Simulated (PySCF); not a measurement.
The PySCF input:
```python
from pyscf import gto, scf, dft

mol = gto.Mole()
mol.atom = '''
    Sb   -0.00000000   -0.00000000   -1.35280165
    Sb    0.00000000    0.00000000    1.35280165
'''
mol.basis = '3-21g'
mol.spin = 2
mol.verbose = 4
mol.build()

mf = dft.UKS(mol)
mf.xc = 'b3lyp'
mf.kernel()
```

Q: Predict the nuclear repulsion energy from PySCF with B3LYP/3-21G.

A: 508.7183 Eh

Q: Predict the <S^2> from B3LYP/3-21G.

A: 2.001

Q: What is the computed total energy (B3LYP/3-21G)?

A: -12576.532649 Ha

Q: Predict the number of basis functions from B3LYP/3-21G.

A: 62

Q: What is the computed Mulliken (on the basis functions themselves) charges in atom order (B3LYP/3-21G)?

A: Sb1 0.00, Sb2 0.00

Q: Estimate the dipole moment that B3LYP/3-21G returns for this input.

A: 0.00 D

These values belong to triplet Sb2, an excited state: the molecule's ground state is a singlet. The total energy is all-electron and non-relativistic.
